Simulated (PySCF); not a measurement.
**Radial density of Fm⁵⁸⁺ (fermium, charge +58)**

BP86, [Kr] 4d6, high-spin 5D determinant. All numbers are calculated (PySCF 2.14, no relativity, point nucleus, in an uncontracted even-tempered set (17 s from 8.9 bohr⁻², ratio 2.5; 11 p from 12 bohr⁻², ratio 2.5; 8 d from 12 bohr⁻², ratio 2.5; 4 f from 51 bohr⁻², ratio 2.7; 3 g from 76 bohr⁻², ratio 2.7)).

```
r (bohr)  4πr²ρ (e/bohr)  4πr²(ρα − ρβ)
0.000282          0.6818         0.0000
0.000473           1.856         0.0000
0.000796           4.924         0.0000
 0.00134           12.50        -0.0001
 0.00225           29.46        -0.0002
 0.00379           61.37        -0.0004
 0.00637           104.4        -0.0004
  0.0107           130.2         0.0038
  0.0180           122.2         0.0689
  0.0303           152.3         0.7151
  0.0510           185.0         4.1220
  0.0858           160.3         7.7939
   0.144           140.2        -0.0263
   0.243           72.50        17.5639
   0.408           25.76         6.0494
   0.687          0.1826         0.0507
```

A non-relativistic calculation at this Z misses sizeable relativistic shifts. Spin-orbit coupling is strong in this species (close to jj coupling), so the high-spin LS determinant is a model state, not a physical level.

Where is the radial spin density 4πr²(ρα − ρβ) most negative, and why is it negative at all?

Around r = 0.144 bohr, down to -0.0263 e/bohr: exchange with the open shell polarises the paired shells in an unrestricted calculation.
